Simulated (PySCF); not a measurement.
C3H10NSi, SMILES CC([N][SiH3])C (connectivity only; charge and spin as stated), charge -1, multiplicity 1. Atoms are numbered in the order given.

```xyz
15

C     -1.1351     1.3876     0.5741
C     -0.7078    -0.0921     0.5359
C     -1.9608    -0.9760     0.4672
N      0.1622    -0.3970    -0.5423
Si     1.7914    -0.0513    -0.5938
H     -1.8198     1.6122     1.4137
H     -1.6367     1.6431    -0.3737
H     -0.2486     2.0329     0.6652
H     -0.2513    -0.2956     1.5445
H     -1.6648    -2.0344     0.4994
H     -2.6693    -0.7734     1.2908
H     -2.4703    -0.8011    -0.4946
H      2.6411    -0.5008     0.6092
H      2.4523    -0.7099    -1.7853
H      2.2744     1.4071    -0.7224
```
Charge -1, spin multiplicity 1.

The structure is a stationary point at PBE0-D3(BJ)/def2-SVPD. The multiplicity is an assumed one; other spin states were not compared. The isomer is the one that the SMILES or the coordinates give; other isomers of the formula were not compared. One conformer was computed; it need not be the lowest.

Computed with ωB97X/def2-SVPD in PySCF.

Atomic charges (e):

```tsv
atom	meta-Löwdin	IAO
C1	?	-0.40
C2	0.08	0.06
C3	?	-0.39
N4	-0.82	-0.94
Si5	0.53	0.71
H6	?	0.09
H7	?	0.11
H8	?	0.12
H9	?	0.04
H10	?	0.12
H11	?	0.08
H12	?	0.11
H13	-0.22	-0.25
H14	-0.17	-0.20
H15	-0.23	-0.26
```

### Question
Some entries are withheld; supply them. (Estimate from the structure and the level; the computed values follow.)

### Answer

- C1, meta-Löwdin: -0.30
- C3, meta-Löwdin: -0.29
- H6, meta-Löwdin: 0.05
- H7, meta-Löwdin: 0.07
- H8, meta-Löwdin: 0.08
- H9, meta-Löwdin: 0.01
- H10, meta-Löwdin: 0.08
- H11, meta-Löwdin: 0.05
- H12, meta-Löwdin: 0.07
